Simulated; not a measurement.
One geometry of Cu(PH3)(vinyl) (C₂H₆CuP), several levels of theory.

```yaml
crystal:
  periodic: [false, false, false]
  atoms:
    - {symbol: Cu, position_ang: [-0.085236, -0.323335, 0.215738]}
    - {symbol: P, position_ang: [-0.084624, -0.309370, 2.399484]}
    - {symbol: H, position_ang: [1.121865, -0.073967, 3.116535]}
    - {symbol: H, position_ang: [-0.488254, -1.471545, 3.114157]}
    - {symbol: H, position_ang: [-0.892383, 0.621960, 3.110222]}
    - {symbol: C, position_ang: [-0.087031, -0.331318, -1.675697]}
    - {symbol: C, position_ang: [0.199055, 0.732884, -2.452456]}
    - {symbol: H, position_ang: [-0.334254, -1.250943, -2.236992]}
    - {symbol: H, position_ang: [0.463400, 1.715936, -2.037128]}
    - {symbol: H, position_ang: [0.187463, 0.689698, -3.553884]}
basis:
  gaussian: {orbitals: STO-3G}
hamiltonian: {xc: hf}
scf: {omitted_lower_state_checks: [starts]}
output: {orbitals: {seedname: orbitals}}
```

The file start.molden holds the orbitals of an earlier run on this structure, at another level or in another basis.

```sh
$ dft run in.yaml --threads 4 --pin off --events-out ev --progress --plain --max-ram 3916MiB
```

Output, abridged:

```
Functional definition: HF
472 factors; integrals over basis functions are off by at most 6.3e-4 eV
mean field evaluation 1: about -54951.9935 eV, gradient 3.8e2 eV
mean field evaluation 2: about -54952.2895 eV, gradient 3.8e2 eV
mean field evaluation 4: about -54014.7136 eV, gradient 2.8e2 eV
mean field evaluation 8: about -55379.4932 eV, gradient 8.3e0 eV
mean field evaluation 16: about -55384.7442 eV, gradient 5.0e0 eV
mean field evaluation 32: about -55385.2806 eV, gradient 2.6e-3 eV
mean field -55385.28064070 eV, -2035.3715220541 hartree, gradient 8.5e-6 eV, S^2 0.000000; 0 other end points of the search recorded, 0 dependent functions left out
reference -55385.28064070 eV, -2035.3715220541 hartree; 31, 31 occupied and 12, 12 virtual orbitals, 472 factors
Total energy: -55385.28064070 eV, -2035.3715220541 hartree
Checks for a lower state left out: starts
```

Hardware: 4 threads of Arm Neoverse V1 on a shared host. Wall time 0.35 s.

As the first input, with `gaussian: {orbitals: def2-TZVP, initial_orbitals: start.molden}`, `hamiltonian: {xc: {name: B2PLYP}}`, `correlation: {frozen_orbitals: {C: 1, Cu: 9, H: 0, P: 5}}` and without the key `output` (abridged; 4.3 s):

```
Functional definition: B2PLYP
mean field -56079.33711562 eV, -2060.8776270591 hartree, gradient 2.1e-6 eV, S^2 0.000000
16 core orbitals not correlated: weight in the atoms' cores, before any rotation towards them, 1.000 or more for the frozen orbitals, at most 0.000 for the correlated occupied ones
second order -32.53001357 eV of doubles, -0.00000000 eV of singles
Total energy: -56088.12041708 eV, -2061.2004074341 hartree
Checks for a lower state left out: starts
```

First input, but with `gaussian: {orbitals: def2-TZVP, initial_orbitals: start.molden}`, `hamiltonian: {xc: pbe0, dispersion: d4}` (abridged; 2.9 s):

```
Functional definition: PBE0
mean field -56088.83516010 eV, -2061.2266737558 hartree, gradient 1.1e-5 eV, S^2 0.000000
Total energy: -56089.00211653 eV, -2061.2328092913 hartree
Checks for a lower state left out: starts
```

First input, but with `gaussian: {orbitals: def2-TZVP, initial_orbitals: start.molden}`, `hamiltonian: {xc: hse06, dispersion: d4}` (abridged; 3 s):

```
Functional definition: HSE06
mean field -56088.41821282 eV, -2061.2113512260 hartree, gradient 2.1e-5 eV, S^2 0.000000
Total energy: -56088.57488789 eV, -2061.2171089284 hartree
Checks for a lower state left out: starts
```

As the first input, with `gaussian: {orbitals: def2-TZVP, initial_orbitals: start.molden}`, `hamiltonian: {xc: r2scan, dispersion: d4}` (abridged; 4.2 s):

```
Functional definition: r2SCAN
mean field -56099.54074158 eV, -2061.6200966185 hartree, gradient 1.7e-5 eV, S^2 0.000000
Total energy: -56099.58869655 eV, -2061.6218589312 hartree
Checks for a lower state left out: starts
```

First input, but with `gaussian: {orbitals: def2-TZVP, initial_orbitals: start.molden}`, `hamiltonian: {xc: {name: B3LYP}, dispersion: d4}` (abridged; 2.8 s):

```
Functional definition: B3LYP
mean field -56104.01974447 eV, -2061.7846969388 hartree, gradient 1.3e-5 eV, S^2 0.000000
Total energy: -56104.33985921 eV, -2061.7964609387 hartree
Checks for a lower state left out: starts
```

First input, but with `gaussian: {orbitals: def2-TZVP, initial_orbitals: start.molden}`, `hamiltonian: {xc: pbe, dispersion: d4}`, `output: {forces: true, orbitals: {seedname: orbitals}}` (abridged; 2.4 s):

```
Functional definition: PBE
mean field -56088.05464452 eV, -2061.1979903373 hartree, gradient 2.5e-5 eV, S^2 0.000000
Total energy: -56088.25175494 eV, -2061.2052340116 hartree
Atom 0 force    -0.013077    -0.047685     0.060398 eV/Å
Atom 1 force     0.002132     0.005915     0.052180 eV/Å
Atom 2 force     0.007915     0.000649     0.000715 eV/Å
Atom 3 force    -0.003064    -0.008598     0.000640 eV/Å
Atom 4 force    -0.005997     0.005300     0.001012 eV/Å
Atom 5 force     0.006950     0.025550    -0.281896 eV/Å
Atom 6 force     0.021952     0.080349    -0.016475 eV/Å
Atom 7 force     0.020722     0.077558     0.117707 eV/Å
Atom 8 force    -0.033318    -0.123196    -0.052451 eV/Å
Atom 9 force    -0.004214    -0.015842     0.118171 eV/Å
Dipole moment:    -0.014038    -0.047318     1.066103 e Å
Checks for a lower state left out: starts
```

Geometry: r2SCAN-D4/def2-SVP.

B3LYP takes the VWN-RPA correlation. HSE06 is defined as in plane-wave codes, on full-range PBE exchange. Correlated methods freeze 16 core orbitals. At B2PLYP/def2-TZVP the test of the restricted singlet for broken spin symmetry was undecided.
